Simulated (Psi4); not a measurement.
Input for Psi4:
```
memory 2 GB

molecule mol {
-1 2
  B    -0.199781   -0.261703   -0.081444
  C     0.987355    0.439794   -0.965433
  C     1.891906   -0.547391   -1.728562
  H     1.654347    1.049172   -0.334151
  H     0.574586    1.127098   -1.719802
  H     1.297747   -1.145029   -2.420808
  H     2.377066   -1.232119   -1.032686
  H     2.678311   -0.043437   -2.308481
  C    -1.719786    0.053635   -0.585278
  C    -2.198504    1.499230   -0.319077
  H    -2.453312   -0.610837   -0.102603
  H    -1.826985   -0.119859   -1.666512
  H    -1.536195    2.208516   -0.814528
  H    -2.172010    1.708068    0.749726
  H    -3.222057    1.685735   -0.676075
  C     0.010949   -0.190215    1.540641
  C     1.065438   -1.167370    2.082391
  H    -0.931885   -0.403434    2.064203
  H     0.320482    0.816577    1.884593
  H     2.031088   -0.968531    1.618472
  H     0.788510   -2.195800    1.846443
  H     1.195068   -1.093703    3.171340
}

set basis 6-31g*
set reference uks
set scf_type pk
set puream true
set d_convergence 1e-8
set dft_radial_points 99
set dft_spherical_points 590

energy('b3lyp')
print_variables()
```

Question: What does this run give for the number of basis functions, <S^2>, nuclear repulsion energy?

Answer: 
The number of basis functions is 128 and the <S^2> is 0.753. The nuclear repulsion energy comes out as 293.6102 Eh.

A gas-phase anion may not be bound at this level; its <S^2> then depends on the basis.

The <S^2> belongs to the state on which the SCF converged, which isn't shown to be the lowest. The nuclear repulsion energy follows from the geometry alone.
